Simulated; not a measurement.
H$_{4}$Al$_{2}$F$_{2}$O$_{4}$, singlet, geometry from GFN2-xTB (such geometries of metal compounds can be far from the true shape); the program with HF/STO-3G.

The program was given this input:
Input:
```yaml
crystal:
  periodic: [false, false, false]
  atoms:
    - {symbol: Al, position_ang: [1.35802016, 0.01634405, -0.02034823]}
    - {symbol: Al, position_ang: [-1.35802016, -0.01634405, 0.02034823]}
    - {symbol: F, position_ang: [-0.01434739, 1.19837546, 0.00502590]}
    - {symbol: O, position_ang: [2.07830970, 0.01884421, 1.43971609]}
    - {symbol: H, position_ang: [2.36678436, 0.01854016, 2.33571943]}
    - {symbol: O, position_ang: [2.09992097, 0.03132440, -1.47436273]}
    - {symbol: H, position_ang: [2.17978210, 0.03621964, -2.41360397]}
    - {symbol: F, position_ang: [0.01434739, -1.19837546, -0.00502590]}
    - {symbol: O, position_ang: [-2.09992097, -0.03132440, 1.47436273]}
    - {symbol: H, position_ang: [-2.17978210, -0.03621964, 2.41360397]}
    - {symbol: O, position_ang: [-2.07830970, -0.01884421, -1.43971609]}
    - {symbol: H, position_ang: [-2.36678436, -0.01854016, -2.33571943]}
basis:
  gaussian:
    orbitals: STO-3G
hamiltonian:
  xc: hf
accuracy: high
```

**Question.** Write the output that the program gives for this input, abridged.

**Answer.** 
```
Functional definition: HF
1185 factors; integrals over basis functions are off by at most 1.7e-8 eV
mean field evaluation 1: about -26445.5443 eV, gradient 4.3e1 eV
mean field evaluation 2: about -26445.6505 eV, gradient 4.3e1 eV
mean field evaluation 4: about -26451.3661 eV, gradient 1.2e0 eV
mean field evaluation 8: about -26451.3686 eV, gradient 3.0e-4 eV
mean field -26451.36859812 eV, -972.0698665992 hartree, gradient 1.4e-8 eV, S^2 0.000000; 0 other end points of the search recorded, 0 dependent functions left out
reference -26451.36859812 eV, -972.0698665992 hartree; 40, 40 occupied and 12, 12 virtual orbitals, 1185 factors
Total energy: -26451.36859812 eV, -972.0698665992 hartree
```
